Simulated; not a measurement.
All-electron atom: Ca+ in [Ne] 3s1 3p6 4s1 4f1 (not the ground configuration). Calculated with a radial shooting solver on a logarithmic mesh with Libxc functionals: scalar-relativistic Kohn-Sham, SCAN, spin-polarised, spherical densities, finite nucleus; open shells are filled with parallel spins first; meta-GGA in the generalised Kohn-Sham scheme; Fermi nuclear charge, rms radius 3.4776 fm.

Normalised radial functions P(r) = r R(r), r in bohr:

```
   r/bohr * 4f up (the largest magnitude, 0.366, reaches the edge; | marks zero)
 0.003913 *
 0.005261 *
 0.007073 *
 0.009433 *
  0.01268 *
  0.01705 *
  0.02274 *
  0.03058 *
  0.04111 *
  0.05527 *
  0.07372 *
  0.09911 *
   0.1333 *
   0.1792 *
   0.2389 *
   0.3213 *
   0.4319 *
   0.5807 |*
   0.7745 |*
    1.041 | *
      1.4 |    *
    1.867 |        *
    2.511 |                *
    3.375 |                            *
    4.538 |                                         *
    6.053 |                                                     *
    8.138 |                                                      *
    10.94 |                                       *
    14.71 |                *
    19.62 |   *
    26.38 *
```

4f up: eigenvalue -2.501 eV, 0 radial nodes, <r> = 8.13 bohr, 90 % of the charge inside 12.0 bohr.

Run time: the run behind this took 0.29 s of wall time on one thread (processor not recorded).
